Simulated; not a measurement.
Results of a calculation; reference values are marked as such.
Ca III, 18 electrons, occupied as [He] 2s2 2p5 3s2 3p6 4p1 (not the ground configuration).

Level of theory: non-relativistic Kohn-Sham, TPSS, spin-polarised, spherical densities, point nucleus; open shells are filled with parallel spins first; meta-GGA in the generalised Kohn-Sham scheme (a radial shooting solver on a logarithmic mesh with Libxc functionals).

Energy parts (hartree):
| part | energy |
|---|---|
| total | -663.78740 |
| kinetic | 663.17113 |
| electron-nucleus | -1547.57366 |
| Hartree | 254.68233 |
| exchange-correlation | -34.06720 |

Orbitals (lengths in bohr, moments of r in powers of bohr; <r^-3> diverges for s and p1/2; r(max) is where P^2 peaks; r(90%) holds 90 % of the orbital's charge):
| orbital | occ. | eigenvalue (hartree) | <r^-3> | r(max) | <r^4> | r(90%) |
|---|---|---|---|---|---|---|
| 1s up | 1 | -147.6044 | - | 0.05081 | 0.0001648 | 0.138 |
| 1s down | 1 | -147.4974 | - | 0.05080 | 0.0001643 | 0.138 |
| 2s up | 1 | -17.26152 | - | 0.2981 | 0.04081 | 0.557 |
| 2s down | 1 | -17.06762 | - | 0.2986 | 0.04141 | 0.559 |
| 2p up | 3 | -14.55097 | 192.2 | 0.2430 | 0.03249 | 0.525 |
| 2p down | 2 | -14.33456 | 191.1 | 0.2436 | 0.03319 | 0.527 |
| 3s up | 1 | -2.77334 | - | 0.9493 | 2.941 | 1.62 |
| 3s down | 1 | -2.75331 | - | 0.9531 | 2.978 | 1.63 |
| 3p up | 3 | -2.04109 | 23.49 | 0.9737 | 4.066 | 1.76 |
| 3p down | 3 | -2.02082 | 23.27 | 0.9791 | 4.125 | 1.76 |
| 4p up | 1 | -0.52616 | 2.648 | 3.143 | 261.6 | 4.97 |

The highest occupied level is 4p up at -14.318 eV. The electron density at the nucleus is 5348 e/bohr^3.

Run time: the calculation behind this needed 0.14 s of wall time on one thread (processor not recorded).
